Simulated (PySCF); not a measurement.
Isomers of C4H9ClSSi2, mass 179.965 u with the commonest isotopes. The calculation used PBE0/pcSseg-1 in PySCF (dipole) on a GFN2-xTB geometry, gas phase. One conformer each, none proved a minimum here; rigid rotors.

Question: Order these by rotational constant A, largest first.
A. `[Cl:1][Si@:2]1([CH:3]2[CH2:4][CH2:5]2)[SiH2:6][CH2:7][S:8]1` with Cl1–Si2–C3–C4 179°
B. `[CH:1]#[C:2][Si@H:3]([CH2:4][SiH2:5][Cl:6])[S:7][CH3:8]` with C2–Si3–C4–Si5 66°, Si3–C4–Si5–Cl6 -179°, C2–Si3–S7–C8 -55°
C. `[CH3:1][C:2]#[C:3][SiH2:4][CH2:5][S:6][SiH2:7][Cl:8]` with C3–Si4–C5–S6 179°, Si4–C5–S6–Si7 78°, C5–S6–Si7–Cl8 39°

Answer: B (1971 MHz), C (1646 MHz), A (1076 MHz).

Question: Order these by out-of-plane moment Σ m c² = (Ia + Ib − Ic)/2, largest first.
A. `[CH3:1][C:2]#[C:3][Si@@H:4]([Cl:5])[S:6][SiH2:7][CH3:8]` with C3–Si4–S6–Si7 -162°, Si4–S6–Si7–C8 -172°
B. `[Cl:1][Si@:2]1([CH:3]2[CH2:4][CH2:5]2)[SiH2:6][CH2:7][S:8]1` with Cl1–Si2–C3–C4 179°
C. `[CH:1]#[C:2][Si@H:3]([CH2:4][SiH2:5][Cl:6])[S:7][CH3:8]` with C2–Si3–C4–Si5 66°, Si3–C4–Si5–Cl6 -179°, C2–Si3–S7–C8 -55°
D. `[CH3:1][C:2]#[C:3][SiH2:4][CH2:5][S:6][SiH2:7][Cl:8]` with C3–Si4–C5–S6 179°, Si4–C5–S6–Si7 78°, C5–S6–Si7–Cl8 39°

Answer: B (153.71 u·Å²), D (61.11 u·Å²), C (37.38 u·Å²), A (32.09 u·Å²).

Question: Order these by rotational constant C, largest first.
A. `[Cl:1][Si@:2]1([CH:3]2[CH2:4][CH2:5]2)[SiH2:6][CH2:7][S:8]1` with Cl1–Si2–C3–C4 179°
B. `[CH3:1][C:2]#[C:3][Si@@H:4]([Cl:5])[S:6][SiH2:7][CH3:8]` with C3–Si4–S6–Si7 -162°, Si4–S6–Si7–C8 -172°
C. `[CH3:1][C:2]#[C:3][SiH2:4][CH2:5][S:6][SiH2:7][Cl:8]` with C3–Si4–C5–S6 179°, Si4–C5–S6–Si7 78°, C5–S6–Si7–Cl8 39°

Answer: A (712.5 MHz), B (389.6 MHz), C (359.4 MHz).

```csv
SMILES,point group,Ia (u·Å²),Ib (u·Å²),Ic (u·Å²),κ,μa (D),μb (D),μc (D)
CC#C[SiH2]CS[SiH2]Cl,C1,306.95,1221.63,1406.36,-0.92,2.02,0.63,0.14
Cl[Si@]1(C2CC2)[SiH2]CS1,C1,469.62,547.12,709.33,0.16,0.24,1.63,2.09
CC#C[Si@@H](Cl)S[SiH2]C,C1,305.59,1055.65,1297.06,-0.86,0.71,0.91,0.08
C#C[Si@H](C[SiH2]Cl)SC,C1,256.36,1236.18,1417.78,-0.94,1.86,1.63,0.73
```

Cost: 4 timed runs behind this (PBE0/pcSseg-1 NMR shielding; inputs of 17 atoms) took 77 s to 3.7 min of wall time each, on one thread of Arm Neoverse N1 or Intel Xeon at 2.5 GHz. The hosts were shared, so the times are rough.
